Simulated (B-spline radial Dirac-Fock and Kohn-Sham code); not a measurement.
Compton profile of Np⁷⁷⁺

System: Np⁷⁷⁺ in the configuration 1s2 2s2 2p6 3s2 3p4.

Level of theory: the impulse approximation on Dirac-Fock orbitals of the configuration average with a finite nucleus; a radial atomic solver. pz is in atomic units of momentum; subshell profiles are per electron, for a selection of subshells; open shells are spread over both j values by their weights.

| pz | J total | J 2s1/2 | J 2p1/2 | J 3p1/2 | J 3p3/2 |
| --- | --- | --- | --- | --- | --- |
| 0 | 0.3847 | 0.0258 | 0.0124 | 0.0306 | 0.0335 |
| 0.99 | 0.3832 | 0.0258 | 0.0124 | 0.0306 | 0.0335 |
| 1.4 | 0.3816 | 0.0257 | 0.0124 | 0.0306 | 0.0335 |
| 2.1 | 0.3778 | 0.0255 | 0.0124 | 0.0306 | 0.0335 |
| 3.1 | 0.3699 | 0.0252 | 0.0124 | 0.0305 | 0.0334 |
| 4.5 | 0.3542 | 0.0244 | 0.0124 | 0.0302 | 0.0328 |
| 6.6 | 0.3224 | 0.0229 | 0.0124 | 0.0288 | 0.0308 |
| 9.7 | 0.2659 | 0.0199 | 0.0123 | 0.0244 | 0.0247 |
| 14 | 0.1926 | 0.0151 | 0.0119 | 0.0154 | 0.0136 |
| 21 | 0.1206 | 0.00809 | 0.0106 | 0.00447 | 0.00332 |
| 31 | 0.07267 | 0.00251 | 0.00763 | 0.00137 | 0.00182 |
| 45 | 0.03581 | 0.000713 | 0.00393 | 0.00117 | 0.00119 |
| 65 | 0.01470 | 0.000621 | 0.00135 | 0.000482 | 0.000320 |
| 96 | 0.005196 | 0.000381 | 0.000295 | 0.000105 | 4.29e-05 |
| 140 | 0.001692 | 0.000141 | 5.55e-05 | 1.88e-05 | 4.53e-06 |

J(0) = 0.3847. The 3s1/2 subshell gives the largest part, 27 %.

Mean momentum ⟨p⟩ by subshell (a.u.): 1s1/2 114, 2s1/2 40.9, 2p1/2 52.8, 2p3/2 42.4, 3s1/2 22.0, 3p1/2 25.9, 3p3/2 22.9.

Values without a named source are computed, but for edge energies of neutral atoms, which are taken from tables.
